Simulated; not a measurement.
All-electron atom: Ts in [Rn] 5f14 6d10 7s2 7p5 (a chosen configuration; the ground configuration is not known). Method: scalar-relativistic Kohn-Sham, exchange-only r2SCAN, spin-polarised, spherical densities, finite nucleus; open shells are filled with parallel spins first (spin-orbit coupling, left out, can overturn this in heavy ions); meta-GGA in the generalised Kohn-Sham scheme; Fermi nuclear charge, rms radius 6.13 fm (estimated from 0.836 A^(1/3) + 0.57 fm); computed with a radial shooting solver on a logarithmic mesh with Libxc functionals.

Local quantities along the radius. ELF = 1/(1 + alpha^2) is the electron localisation function; alpha = (tau - tau_W)/tau_unif compares the Pauli kinetic energy density with that of the uniform gas (summed over spins); s = |grad rho|/(2 (3 pi^2)^(1/3) rho^(4/3)) is the reduced gradient; -r V(r) is the screened charge that the Kohn-Sham potential of spin up presents (atomic units); 4 pi r^2 rho is in e/bohr. tau is taken from the large components.

| r (bohr) | ELF | alpha | s | -r V(r) | 4 pi r^2 rho |
|---|---|---|---|---|---|
| 0.0006946 | 1.000 | 0.01233 | 1.116 | 116.4 | 65.25 |
| 0.0008086 | 1.000 | 0.01411 | 1.049 | 116.3 | 75.07 |
| 0.0009489 | 1.000 | 0.01644 | 0.9858 | 116.1 | 86.45 |
| 0.001114 | 1.000 | 0.01937 | 0.9315 | 116.0 | 98.83 |
| 0.001307 | 0.999 | 0.02313 | 0.8855 | 115.8 | 112.1 |
| 0.001533 | 0.999 | 0.02803 | 0.8476 | 115.5 | 125.9 |
| 0.0018 | 0.999 | 0.03456 | 0.8175 | 115.3 | 140.0 |
| 0.002112 | 0.998 | 0.04345 | 0.7953 | 115.0 | 153.7 |
| 0.002478 | 0.997 | 0.05583 | 0.7807 | 114.6 | 166.6 |
| 0.002885 | 0.995 | 0.07249 | 0.7740 | 114.2 | 177.1 |
| 0.003386 | 0.990 | 0.09801 | 0.7742 | 113.8 | 185.7 |
| 0.003973 | 0.982 | 0.1365 | 0.7814 | 113.2 | 190.8 |
| 0.004662 | 0.963 | 0.1960 | 0.7942 | 112.7 | 191.8 |
| 0.005471 | 0.923 | 0.2893 | 0.8094 | 112.0 | 188.6 |
| 0.006421 | 0.840 | 0.4358 | 0.8203 | 111.2 | 181.5 |
| 0.007535 | 0.699 | 0.6563 | 0.8146 | 110.2 | 172.0 |
| 0.008842 | 0.524 | 0.9524 | 0.7741 | 109.1 | 162.5 |
| 0.01029 | 0.392 | 1.244 | 0.6884 | 108.0 | 156.5 |
| 0.01208 | 0.333 | 1.415 | 0.5531 | 106.7 | 156.6 |
| 0.01418 | 0.361 | 1.329 | 0.4122 | 105.2 | 166.0 |
| 0.01664 | 0.468 | 1.066 | 0.3171 | 103.5 | 184.9 |
| 0.01952 | 0.609 | 0.8006 | 0.2878 | 101.7 | 209.9 |
| 0.02291 | 0.717 | 0.6288 | 0.3109 | 99.60 | 234.1 |
| 0.02688 | 0.759 | 0.5634 | 0.3648 | 97.25 | 248.4 |
| 0.03155 | 0.730 | 0.6086 | 0.4299 | 94.64 | 246.5 |
| 0.03673 | 0.622 | 0.7802 | 0.4779 | 91.90 | 230.4 |
| 0.0431 | 0.450 | 1.105 | 0.4686 | 88.69 | 208.2 |
| 0.05058 | 0.349 | 1.366 | 0.3613 | 85.22 | 196.3 |
| 0.05936 | 0.400 | 1.225 | 0.2288 | 81.59 | 205.5 |
| 0.06965 | 0.560 | 0.8862 | 0.1917 | 77.76 | 230.5 |
| 0.08174 | 0.679 | 0.6869 | 0.2497 | 73.57 | 249.3 |
| 0.09592 | 0.673 | 0.6969 | 0.3458 | 69.09 | 240.9 |
| 0.1126 | 0.524 | 0.9534 | 0.4121 | 64.30 | 207.4 |
| 0.131 | 0.362 | 1.329 | 0.3534 | 59.56 | 178.1 |
| 0.1538 | 0.387 | 1.258 | 0.1979 | 54.70 | 174.9 |
| 0.1805 | 0.580 | 0.8506 | 0.1697 | 49.88 | 192.3 |
| 0.2118 | 0.696 | 0.6612 | 0.2722 | 44.97 | 194.6 |
| 0.2485 | 0.645 | 0.7418 | 0.4202 | 40.03 | 161.2 |
| 0.2916 | 0.422 | 1.169 | 0.5075 | 35.18 | 113.1 |
| 0.3422 | 0.293 | 1.552 | 0.3532 | 30.60 | 85.42 |
| 0.4016 | 0.467 | 1.068 | 0.1889 | 26.60 | 84.15 |
| 0.4676 | 0.636 | 0.7562 | 0.2398 | 22.85 | 86.64 |
| 0.5487 | 0.626 | 0.7728 | 0.3615 | 19.02 | 76.54 |
| 0.6439 | 0.512 | 0.9760 | 0.4518 | 15.54 | 57.88 |
| 0.7556 | 0.432 | 1.147 | 0.4588 | 12.59 | 42.04 |
| 0.8867 | 0.472 | 1.058 | 0.4295 | 10.14 | 32.24 |
| 1.041 | 0.551 | 0.9025 | 0.4538 | 8.057 | 25.35 |
| 1.221 | 0.561 | 0.8854 | 0.5297 | 6.289 | 19.01 |
| 1.433 | 0.506 | 0.9872 | 0.6145 | 4.816 | 13.34 |
| 1.668 | 0.454 | 1.096 | 0.6729 | 3.720 | 9.212 |
| 1.958 | 0.450 | 1.105 | 0.7082 | 2.875 | 6.268 |
| 2.297 | 0.504 | 0.9921 | 0.7526 | 2.237 | 4.331 |
| 2.696 | 0.571 | 0.8669 | 0.8527 | 1.734 | 2.953 |
| 3.164 | 0.598 | 0.8197 | 1.046 | 1.348 | 1.896 |
| 3.713 | 0.555 | 0.8956 | 1.376 | 1.026 | 1.095 |
| 4.357 | 0.427 | 1.158 | 1.927 | 0.6311 | 0.5475 |
| 5.113 | 0.242 | 1.769 | 2.862 | 0.2600 | 0.2296 |
| 5.952 | 0.096 | 3.063 | 4.416 | 0.02554 | 0.08344 |
| 6.985 | 0.024 | 6.410 | 7.451 | 0.1117 | 0.02307 |
| 8.197 | 0.004 | 15.94 | 13.60 | 0.09378 | 0.004963 |
| 9.619 | 0.000 | 47.70 | 27.13 | 0.05209 | 0.0008070 |

On this mesh the ELF has minima near r = 0.012, 0.051, 0.13, 0.34, 0.76, 2.0 bohr, which separate the shells, and maxima near 0.027 (0.76), 0.082 (0.68), 0.21 (0.70), 0.47 (0.64), 1.2 (0.56), 3.2 (0.60).

The calculation behind this took 0.35 s of wall time on one thread (processor not recorded).
